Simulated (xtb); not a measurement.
xtb input (GFN1-xTB):

```bash
xtb mol.xyz --gfn 1 --opt tight --chrg 0 --uhf 0
```
mol.xyz:
```
9

C     -0.73835824     0.94055446    -0.00180114
C     -1.07747002    -0.42740215     0.05139294
N      0.00043692    -1.20194698     0.03605835
N      1.02990488    -0.33981622    -0.02666397
C      0.63747667     0.95562298    -0.05149796
H     -1.39836713     1.79005718    -0.00367387
H     -2.05658913    -0.87574710     0.09989422
H      1.96751775    -0.70002008    -0.04941269
H      1.34515549     1.76540063    -0.10113137
```

End of the output:

```
normal termination of xtb
   7 N    7 N           1     1.3340784     1.3340784     1.3340784

optimized geometry written to: xtbopt.xyz

           -------------------------------------------------
          | TOTAL ENERGY              -14.849687655957 Eh   |
          | GRADIENT NORM               0.000184609090 Eh/α |
          | HOMO-LUMO GAP               4.833724615261 eV   |
           -------------------------------------------------

------------------------------------------------------------------------
------------------------------------------------------------------------
 total:
 SCF:
 ANC optimizer:
```
